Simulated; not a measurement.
Values are calculated unless marked as measured or tabulated.
Species: the einsteinium ion Es9+. Configuration: [Rn] 5f4 (the NIST ground configuration).

Level of theory: Dirac Kohn-Sham, LB94 model potential, spin-unpolarised, spherical densities, finite nucleus; open shells fill j = l - 1/2 first; Fermi nuclear charge, rms radius 5.85 fm (estimated from 0.836 A^(1/3) + 0.57 fm) (a radial shooting solver on a logarithmic mesh with Libxc functionals).

Energy parts (eV):
part                   energy
kinetic            1184135.24
electron-nucleus  -2420349.46
Hartree             327234.13
(The LB94 potential has no energy functional, so no total or exchange-correlation energy is given.)

Orbitals (lengths in bohr, moments of r in powers of bohr; <r^-3> diverges for s and p1/2; r(90%) holds 90 % of the orbital's charge):
orbital  occ.  eigenvalue (eV)  <r^-3>  r(90%)
1s1/2       2        -139163.3       -  0.0228
2s1/2       2        -26901.96       -  0.0800
2p1/2       2        -26071.75       -  0.0687
2p3/2       4        -20483.87   46530  0.0836
3s1/2       2        -7080.536       -   0.194
3p1/2       2        -6687.579       -   0.186
3p3/2       4        -5376.662   11920   0.214
3d3/2       4        -4748.909    2140   0.191
3d5/2       6        -4494.957    1570   0.198
4s1/2       2        -2003.086       -   0.407
4p1/2       2        -1819.815       -   0.407
4p3/2       4        -1467.024    3255   0.460
4d3/2       4        -1174.020   559.8   0.462
4d5/2       6        -1110.901   398.2   0.477
4f5/2       6        -725.8194   103.5   0.471
4f7/2       8        -708.2707   95.80   0.478
5s1/2       2        -585.5554       -   0.809
5p1/2       2        -509.6014       -   0.838
5p3/2       4        -415.8279   859.9   0.946
5d3/2       4        -302.6653   129.8    1.04
5d5/2       6        -288.2915   90.98    1.08
5f5/2       4        -159.5772   16.19    1.37
5f7/2       0        -156.9122   14.86    1.39
6s1/2       2        -202.5333       -    1.62
6p1/2       2        -175.8300       -    1.74
6p3/2       4        -153.7103   202.8    1.95
6d3/2       0        -117.6187   26.71    2.28
6d5/2       0        -114.6537   18.96    2.34
7s1/2       0        -101.6324       -    2.92

The highest occupied level is 6p3/2 at -153.71 eV. The configuration is held as typed, so some empty levels lie below it. The electron density at the nucleus is 1.122e+07 e/bohr^3.

Cost: the run behind this took 0.25 s (wall time) on one thread (processor not recorded).
